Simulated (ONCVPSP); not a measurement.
**cobalt (Co): ONCV pseudisation with PBE, scalar-relativistic reference atom.**

ONCVPSP 4.0.1 input, shortened (lines: element, Z, core and valence counts, functional; n l f; lmax; l rc ep ncon nbas qcut; lloc lpopt rc5 dvloc0; l nproj debl; icmod fcfact rcfact), PBE, scalar-relativistic:

```
  Co 27.00    3    4        4      upf
    1    0    2.00
    2    0    2.00
    2    1    6.00
    3    0    2.00
    3    1    6.00
    3    2    7.50
    4    0    1.50
    3
    0    1.50    0.00    4    8    9.70
    1    1.30    0.00    3    7   12.50
    2    0.85    0.00    5    9   13.30
    3    1.35    0.19    3    7    7.10
    4    5    0.65    6.00
    0    2    0.30
    1    2    1.20
    2    3    1.10
    3    2    2.90
    3    2.50    1.45
```

Does this generation succeed?

No. ONCVPSP 4.0.1 stopped with "oncvpsp: lschvkbb ERROR 3 2 100": the bound-state solver with the separable projectors failed.

Run time: the ONCVPSP run behind this lasted 3.3 s of wall time on one thread (processor not recorded).
